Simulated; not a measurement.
Reactions of CH$_{6}$F$_{2}$Si$_{2}$, SMILES `F[SiH2]C(F)[SiH3]`.

Computed with an electronic-structure code on PBE0-D4/def2-TZVP structures; ΔE is electronic, products minus reactants. CCSD(T)/CBS adds triple-zeta CCSD(T) − MP2 to the extrapolated MP2 energy (def2 sets, frozen cores). This one scheme is used for every species. Functionals use def2-TZVPP. Elements past krypton have def2 core potentials. For Sn outer-core shells are correlated without core-valence functions, which leaves a few kJ/mol of doubt a bond. One conformer a species, not always the lowest.

```
                                                                 reaction  PBE0-D4 (eV)  CCSD(T)/CBS(def2) (eV)
          `F[SiH2]C(F)[SiH3]` + `N=C(N)S` → `N=C(S)N[SiH2]F` + `FC[SiH3]`         -0.77                   -0.84
`F[SiH2]C(F)[SiH3]` + `N[Si](O)(O)F` → `O[Si](O)(F)N[SiH2]F` + `FC[SiH3]`         -0.87                   -0.92
              `F[SiH2]C(F)[SiH3]` + `N=C=O` → `O=C=N[SiH2]F` + `FC[SiH3]`         -1.12                   -1.16
     `F[SiH2]C(F)[SiH3]` + `[OH][SnH3]` → `[SiH3][O][SnH3]` + `FC[SiH2]F`         -1.13                   -1.23
                `F[SiH2]C(F)[SiH3]` + `CSCS` → `CSCS[SiH3]` + `FC[SiH2]F`         -0.77                   -0.74
```

Largest T1 diagnostic: 0.018, for `N=C=O`.

Wall-clock times of runs on species here: PBE0-D4/def2-TZVP vibrational analysis (10 runs), 16 s to 3.7 min each. They ran on 2 to 4 threads of various Arm Neoverse and Intel Xeon processors (where recorded). Some shared hosts; development build.
